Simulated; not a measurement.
All-electron atom: No31+ in [Xe] 4f14 5d3. Calculated with a radial shooting solver on a logarithmic mesh with Libxc functionals: scalar-relativistic Kohn-Sham, PBEsol, spin-polarised, spherical densities, finite nucleus; open shells are filled with parallel spins first (spin-orbit coupling, left out, can overturn this in heavy ions); Fermi nuclear charge, rms radius 5.9 fm (estimated from 0.836 A^(1/3) + 0.57 fm).

Radial electron density D(r) = 4 pi r^2 rho(r):

| r (bohr) | D(r) (e/bohr) | spin D(r) |
|---|---|---|
| 0.001831 | 73.56 | -0.000745 |
| 0.002384 | 93.32 | -0.000913 |
| 0.003104 | 114.3 | -0.00107 |
| 0.004042 | 133.7 | -0.00118 |
| 0.005221 | 147.7 | -0.00122 |
| 0.006798 | 153.2 | -0.00114 |
| 0.008852 | 148.4 | -0.000795 |
| 0.01153 | 137.6 | 0.000550 |
| 0.01501 | 132.3 | 0.00605 |
| 0.01954 | 145.6 | 0.0263 |
| 0.02525 | 176.5 | 0.0868 |
| 0.03287 | 204.3 | 0.248 |
| 0.0428 | 198.8 | 0.581 |
| 0.05574 | 169.6 | 1.07 |
| 0.07258 | 168.3 | 1.39 |
| 0.0945 | 198.6 | 0.983 |
| 0.1221 | 187.5 | 0.109 |
| 0.159 | 136.9 | 0.420 |
| 0.207 | 136.6 | 2.27 |
| 0.2695 | 145.5 | 1.94 |
| 0.3509 | 93.40 | -0.0398 |
| 0.4533 | 50.29 | 2.91 |
| 0.5903 | 33.09 | 7.12 |
| 0.7686 | 13.18 | 4.56 |
| 1.001 | 1.935 | 0.922 |
| 1.303 | 0.08273 | 0.0518 |
| 1.697 | 0.0007608 | 0.000591 |

D(r) has 4 maxima, at r = 0.00685, 0.0362, 0.103, 0.249 bohr, and minima at 0.0145, 0.0644, 0.179 bohr, inside which lie 1.81, 10.71, 30.14 electrons.

The calculation behind this took 0.3 s (wall time) on one thread (processor not recorded).
